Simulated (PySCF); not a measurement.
# Finite-field polarisability of H⁻ (hydrogen, charge -1)

1s2, closed-shell 1S. All numbers are calculated (PySCF 2.14, no relativity, point nucleus, in aug-cc-pVTZ). Frozen: nothing. Energy changes in a uniform field (μhartree):

```json
{"axis": "x", "F (au)": "0.0028", "HF": "-102.760", "MP2": "-103.464", "CCSD": "-111.669", "CCSD(T)": "-111.669"}
{"axis": "x", "F (au)": "0.0056", "HF": "-410.935", "MP2": "-413.699", "CCSD": "-446.413", "CCSD(T)": "-446.413"}
```

**Question.** Derive α along x at CCSD(T) from the two fields.

**Answer.** With ΔE = −αF²/2 − γF⁴/24, α = −(16 ΔE(F) − ΔE(2F))/(6F²) = 28.49 bohr³.

**Question.** And the mean polarisability at each level?

**Answer.** HF 26.22, MP2 26.40, CCSD 28.49, CCSD(T) 28.49 bohr³.

The polarisability of an anion needs two sets of diffuse s and p functions; this basis lacks them, so these values show the method and not the converged property.
